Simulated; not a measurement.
Species: C6H4, SMILES `[c]1c[c]ccc1` (charge 0, multiplicity 3).

### Question
Give a relaxed geometry from B3LYP-D3(BJ)/def2-TZVP.

### Answer
This is not unique; one that fits is the end point of this relaxation (other conformers can exist; outside a Z-matrix the atoms follow the SMILES, hydrogens last).
Z-matrix (Å, degrees):
```
C
H 1 1.0838
C 1 1.3995 2 119.28
C 3 1.3734 1 116.79 2 -180.00
C 4 1.3770 3 125.02 1 0.00
C 5 1.3770 4 114.94 3 0.00
C 6 1.3734 5 125.02 4 0.00
H 3 1.0818 4 122.51 5 -180.00
H 7 1.0818 6 122.51 5 180.00
H 5 1.0843 4 122.53 3 -180.00
```
